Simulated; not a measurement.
A set of 12 reactions (redistribution), with CCSD(T)/CBS values in kJ/mol:

```
                                                                                           reaction      ΔE
                      `O[Si](O)(O)[TeH]` + `C=C[Si](O)(O)S` → `O[Si](O)(S)[TeH]` + `C=C[Si](O)(O)O`    -3.1
                                                    `BN=C=O` + `[SiH3]SCS` → `BSCS` + `O=C=N[SiH3]`   -24.1
                    `[OH][Ge][O][SiH3]` + `C[N](C)[Ge][F]` → `C[N](C)[Ge][OH]` + `[F][Ge][O][SiH3]`    15.2
    `[SiH3][O][Al]([SH])[Cl]` + `C[SiH](F)[SiH2]O` → `[F][Al]([SH])[O][SiH3]` + `C[SiH](Cl)[SiH2]O`     4.9
`[NH2][Al]([OH])[SiH2]Cl` + `[OH][Sc]([OH])[Cl]` → `[OH][Al]([Cl])[SiH2]Cl` + `[NH2][Sc]([OH])[OH]`    47.7
                                    `[InH2][I]` + `[AsH2][SiH]1CO1` → `[AsH2][InH2]` + `I[SiH]1CO1`    26.9
                                          `C[SiH2][SiH](F)F` + `CBNC` → `CBN[SiH2]C` + `C[SiH](F)F`  -145.8
                  `[NH2][GaH][SeH]` + `C#[C][GeH2][SiH3]` → `C#[C][GeH2][GaH][NH2]` + `[SiH3][SeH]`    24.1
                                  `CBC[SiH2]O` + `CCO[Si](O)(O)O` → `CBOCC` + `O[SiH2]C[Si](O)(O)O`   -40.2
                                    `C[Si](C)(F)I` + `OC[SiH](F)F` → `C[Si](F)(F)I` + `C[SiH](F)CO`     6.6
                                    `NB(F)[SiH3]` + `C[O][Sn][F]` → `FB(F)[SiH3]` + `C[O][Sn][NH2]`    51.9
                               `[CH3][Ga]([SH])[CH2]F` + `BCBN` → `[CH3][Ga]([NH2])[CH2]F` + `BCBS`    94.9
```

Isolated molecules relaxed with PBE0-D4/def2-TZVP; ΔE leaves out vibrations. CBS: MP2 limit from def2 TZ/QZ plus the TZ coupled-cluster correction, frozen cores. DFT in def2-TZVPP. B3LYP here is the variant with VWN-RPA as its local correlation; programs differ in this. Elements past krypton have def2 core potentials. For As, Ga, Ge, I, In, Sc, Se, Sn, Te outer-core shells are correlated without core-valence functions, which leaves a few kJ/mol of doubt a bond. Scalar relativity is left out up to krypton. Each species was taken in one conformer, which may not be the lowest.

Problem. Give the mean, mean absolute and largest difference (level minus CCSD(T)/CBS, kJ/mol) for: r2SCAN-D4, B3LYP-D4, ωB97M-V, B2PLYP, PBE, r2SCAN, PBE0, HF/def2-TZVPP, MP2/def2-TZVPP, SCS-MP2/def2-TZVPP, CCSD(T)/def2-TZVPP, HF/def2-QZVPP, MP2/def2-QZVPP, SCS-MP2/def2-QZVPP. (Estimate.)

Solution. The calculation gave: 
```
             level  mean  mean absolute  largest
         r2SCAN-D4   2.0            2.7      6.0
          B3LYP-D4   2.1            2.9      8.9
           ωB97M-V   0.6            2.1      7.4
            B2PLYP   1.3            2.0      5.0
               PBE   2.7            5.9     29.4
            r2SCAN   2.1            2.8      6.1
              PBE0   3.1            4.2     19.2
     HF/def2-TZVPP   5.3            7.2     17.2
    MP2/def2-TZVPP  -1.6            2.5     -9.9
SCS-MP2/def2-TZVPP  -0.4            1.8     -4.7
CCSD(T)/def2-TZVPP  -0.2            1.8     -7.5
     HF/def2-QZVPP   5.3            7.1     18.5
    MP2/def2-QZVPP  -1.5            1.9    -11.1
SCS-MP2/def2-QZVPP  -0.3            1.4     -5.9
```

The largest T1 diagnostic in the set is 0.017, for `C[O][Sn][F]` (customary mark 0.02).

CCSD(T)/CBS is a level of theory with its own doubt, and the functionals carry their triple-zeta basis error, so these figures describe this set and don't rank the functionals.

Wall times of runs on species here (4 to 15 atoms): PBE0-D4/def2-TZVPP single point (48 runs), 1.3 to 10 s each on 2 to 4 threads, plus one NVIDIA H100 GPU for 4 of the runs; r2SCAN-D4/def2-TZVPP single point (48 runs), 1.5 to 15 s each on 2 to 4 threads, plus one NVIDIA H100 GPU for 4 of the runs; wB97M-V/def2-TZVPP single point (48 runs), 2.9 to 32 s each on 2 to 4 threads, plus one NVIDIA H100 GPU for 4 of the runs; CCSD(T)/def2-QZVPP single point, 14 s on one NVIDIA H100 GPU, with 2 threads; PBE0-D4/def2-TZVP relaxation (48 runs), 6.5 s to 5.3 min each on 2 to 4 threads, plus one NVIDIA H100 GPU for 6 of the runs; PBE0-D4/def2-TZVP vibrational analysis (34 runs), 18 s to 11 min each on 2 to 4 threads. They ran on various AMD EPYC, Arm Neoverse and Intel Xeon processors (where recorded). Some hosts and some GPUs were shared, and the program was a development build.
